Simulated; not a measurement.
Reactions of `CO[SiH2]S[SiH2]O`.

Gas-phase electronic energies from the program, PBE0-D4/def2-TZVP geometries. CBS: MP2 limit from def2 TZ/QZ plus the TZ coupled-cluster correction, frozen cores. This one scheme is used for every species. Functionals use def2-TZVPP. For Se outer-core shells are correlated without core-valence functions, which leaves a few kJ/mol of doubt a bond. Scalar relativity is left out up to krypton. Each species was taken in one conformer, which may not be the lowest.

```
                                                                             reaction  CCSD/CBS(def2) (kJ/mol)  PBE0-D4 (kJ/mol)  CCSD(T)/CBS(def2) (kJ/mol)
          `CO[SiH2]S[SiH2]O` + `[SiH3][SiH2]S` → `O[SiH2]S[SiH2][SiH3]` + `CO[SiH2]S`                       12                15                          14
                               `CO[SiH2]S[SiH2]O` + CH₃SH → `CO[SiH2]SC` + `O[SiH2]S`                       10                12                          12
`CO[SiH2]S[SiH2]O` + `F[SiH](F)S[SiH2]Cl` → `CO[SiH2]S[SiH](F)F` + `O[SiH2]S[SiH2]Cl`                        3                 6                           5
                               `CO[SiH2]S[SiH2]O` + CH₃OH → `CO[SiH2]OC` + `O[SiH2]S`                      -35               -20                         -30
          `CO[SiH2]S[SiH2]O` + `CN[Si](F)(F)F` → `O[SiH2]S[SiH2]F` + `CN[Si](F)(F)OC`                        6                 9                           9
      `CO[SiH2]S[SiH2]O` + `[SiH3][SiH2]CCl` → `CO[SiH2]S[SiH3]` + `O[SiH2][SiH2]CCl`                       29                32                          31
                                  `CO[SiH2]S[SiH2]O` + H₂S → `CO[SiH2]S` + `O[SiH2]S`                       17                22                          21
                        `CO[SiH2]S[SiH2]O` + `C[SeH]` → `CO[SiH2][SeH]` + `CS[SiH2]O`                       21                24                          24
            `CO[SiH2]S[SiH2]O` + `S[SiH](Cl)Cl` → `O[SiH2]S[SiH](Cl)Cl` + `CO[SiH2]S`                        8                 9                           9
                                  `CO[SiH2]S[SiH2]O` + H–F → `CO[SiH2]F` + `O[SiH2]S`                      -77               -60                         -69
```

Largest T1 diagnostic: 0.012, for `O[SiH2]S[SiH2][SiH3]`.

Wall times of runs on species here (2 to 14 atoms): PBE0-D4/def2-TZVPP single point (26 runs), 0.15 to 12 s each on 2 to 4 threads, plus one NVIDIA H100 GPU for 5 of the runs; PBE0-D4/def2-TZVP relaxation (26 runs), 0.6 s to 2.3 min each on 2 to 4 threads, plus one NVIDIA H100 GPU for 7 of the runs; CCSD(T)/def2-TZVPP single point (26 runs), 0.25 s to 16 min each on 2 to 4 threads, plus one NVIDIA H100 GPU for 7 of the runs; PBE0-D4/def2-TZVP vibrational analysis (19 runs), 1.2 s to 3.7 min each on 2 to 4 threads, plus one NVIDIA H100 GPU for 2 of the runs. They ran on various AMD EPYC, Arm Neoverse and Intel Xeon processors (where recorded). Some hosts and some GPUs were shared with other jobs. The program was a development build.
